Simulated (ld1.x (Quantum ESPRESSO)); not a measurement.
## Pseudopotential generation for Fr (Z = 87): TM, PBE, scalar-relativistic.

- Element: francium (Fr)
- Generator: ld1.x (Quantum ESPRESSO) 7.5
- Type: norm-conserving Troullier–Martins (Kleinman–Bylander form)
- Functional: PBE
- Relativity: scalar-relativistic
- Frozen core: [Rn]
- Valence charge: 1
- Reference configuration: 7s1 7p0
- Partial waves: 7s (bound): rc 3.35 bohr; 7p (bound, empty): rc 3.55 bohr; 6d channel at 0.35 Ry: rc 4.20 bohr
- Local potential: the d channel
- Core correction: none

Calculated quality:

```json
{
 "Cutoffs needed": "6 Ry and 8 Ry (the cutoffs (Ry, on a coarse ladder) from which the occupation-weighted sum of valence levels, in a spherical-Bessel basis at the reference potential, stays within 10 and 1 mRy of its value at 400 Ry) The cutoffs count occupied waves only; the empty 7p level needs 25 Ry at the loose tolerance.",
 "Ghost test": "ghost states, extra bound levels that the all-electron valence spectrum of the same l lacks: p at -73.3 eV, s at -19.1 eV, p at -4.9 eV; a true bound ghost makes a file unfit for plane-wave use (spherical-Bessel basis up to 400 Ry, 20 bohr box)",
 "Largest excitation error": "+131 meV (all-electron minus pseudo) for 7s0 7p1, out of 2 test configurations"
}
```

Generation and tests took about 2.2 s on one core of a shared server CPU.
